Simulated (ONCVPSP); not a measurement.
## Logarithmic derivatives: uranium, ONCV

uranium, optimised norm-conserving Vanderbilt (ONCV), made with ONCVPSP 4.0.1 (PBE, scalar-relativistic). Core [Xe] 4f14 5d10, reference 5f3 6s2 6p6 6d1 7s1.75 7p0.25. Waves: 6s+7s: rc 2.70 bohr, ncon 4, nbas 8, qcut 4.3 1/bohr, 3 projectors, debl 3.4 Ha; 6p+7p: rc 3.40 bohr, ncon 4, nbas 9, qcut 4 1/bohr, 2 projectors; 6d: rc 3.10 bohr, ncon 5, nbas 9, qcut 3.2 1/bohr, 2 projectors, debl 3.7 Ha; 5f: rc 1.60 bohr, ncon 3, nbas 7, qcut 10.5 1/bohr, 2 projectors, debl 2.3 Ha. Local part: polynomial inside 1.40 bohr (lpopt 5, dvloc0 0 Ha). Core correction: none.

The phase is arctan(r·R′/R) of the radial function R(r), unwrapped; energies in Ha, scanned from -3 to 5 Ha. A pole is an energy at which the radial function vanishes at the test radius. The pseudo phase is shifted by a multiple of π to meet the all-electron one at the reference energy, and phase errors are pseudo minus all-electron; the curves can meet again beyond the range given. Levels narrower than the energy grid can be missing from the lists of poles.

| channel | radius (bohr) | reference energy (Ha) | poles, all-electron | poles, pseudo | unbroken range about the reference energy with phases within 0.05 rad | phase error 1 Ha above the reference energy (rad) |
| --- | --- | --- | --- | --- | --- | --- |
| s | 2.74 | -0.16 | -1.70, 1.89 | -1.70, 1.90 | below 1.0 | -0.001 |
| p | 3.46 | -0.05 | -0.82, 1.28, 4.40 | -0.82, 0.77, 1.33, 4.32 | below 0.7 | -3.124 |
| d | 3.14 | -0.10 | 0.34, 3.07 | 0.34, 3.06 | below 1.2 | -0.007 |
| f | 1.63 | -0.14 | 0.94 | 0.94 | the whole range | +0.000 |

Note: no bound ghost flagged; GHOST(+) flagged for p at 21.2 eV, s at 28.3 eV, d at 140.1 eV.

Phases in the f channel:

```json
{"E (Ha)": "-2.98", "all-electron": "1.207", "pseudo": "1.207"}
{"E (Ha)": "-2.76", "all-electron": "1.183", "pseudo": "1.183"}
{"E (Ha)": "-2.54", "all-electron": "1.154", "pseudo": "1.154"}
{"E (Ha)": "-2.32", "all-electron": "1.119", "pseudo": "1.119"}
{"E (Ha)": "-2.10", "all-electron": "1.074", "pseudo": "1.074"}
{"E (Ha)": "-1.88", "all-electron": "1.015", "pseudo": "1.015"}
{"E (Ha)": "-1.66", "all-electron": "0.934", "pseudo": "0.934"}
{"E (Ha)": "-1.44", "all-electron": "0.819", "pseudo": "0.819"}
{"E (Ha)": "-1.22", "all-electron": "0.643", "pseudo": "0.643"}
{"E (Ha)": "-1.00", "all-electron": "0.365", "pseudo": "0.365"}
{"E (Ha)": "-0.78", "all-electron": "-0.049", "pseudo": "-0.049"}
{"E (Ha)": "-0.56", "all-electron": "-0.520", "pseudo": "-0.520"}
{"E (Ha)": "-0.34", "all-electron": "-0.890", "pseudo": "-0.890"}
{"E (Ha)": "-0.12", "all-electron": "-1.129", "pseudo": "-1.129"}
{"E (Ha)": "0.10", "all-electron": "-1.284", "pseudo": "-1.284"}
{"E (Ha)": "0.32", "all-electron": "-1.391", "pseudo": "-1.391"}
{"E (Ha)": "0.54", "all-electron": "-1.468", "pseudo": "-1.468"}
{"E (Ha)": "0.76", "all-electron": "-1.530", "pseudo": "-1.530"}
{"E (Ha)": "0.98", "all-electron": "-1.580", "pseudo": "-1.580"}
{"E (Ha)": "1.20", "all-electron": "-1.624", "pseudo": "-1.624"}
{"E (Ha)": "1.42", "all-electron": "-1.665", "pseudo": "-1.665"}
{"E (Ha)": "1.64", "all-electron": "-1.704", "pseudo": "-1.704"}
{"E (Ha)": "1.86", "all-electron": "-1.743", "pseudo": "-1.743"}
{"E (Ha)": "2.08", "all-electron": "-1.785", "pseudo": "-1.785"}
{"E (Ha)": "2.30", "all-electron": "-1.830", "pseudo": "-1.830"}
{"E (Ha)": "2.52", "all-electron": "-1.883", "pseudo": "-1.883"}
{"E (Ha)": "2.74", "all-electron": "-1.946", "pseudo": "-1.946"}
{"E (Ha)": "2.96", "all-electron": "-2.025", "pseudo": "-2.025"}
{"E (Ha)": "3.18", "all-electron": "-2.129", "pseudo": "-2.129"}
{"E (Ha)": "3.40", "all-electron": "-2.273", "pseudo": "-2.272"}
{"E (Ha)": "3.62", "all-electron": "-2.478", "pseudo": "-2.476"}
{"E (Ha)": "3.84", "all-electron": "-2.768", "pseudo": "-2.764"}
{"E (Ha)": "4.06", "all-electron": "-3.135", "pseudo": "-3.129"}
{"E (Ha)": "4.28", "all-electron": "-3.506", "pseudo": "-3.498"}
{"E (Ha)": "4.50", "all-electron": "-3.801", "pseudo": "-3.794"}
{"E (Ha)": "4.72", "all-electron": "-4.009", "pseudo": "-4.003"}
{"E (Ha)": "4.94", "all-electron": "-4.154", "pseudo": "-4.148"}
```

The phases are scanned on a grid, which can step over a narrow ghost, so a range of agreement may be shorter than given.

The ONCVPSP run behind this needed 6.4 s (wall time) on one thread (processor not recorded).
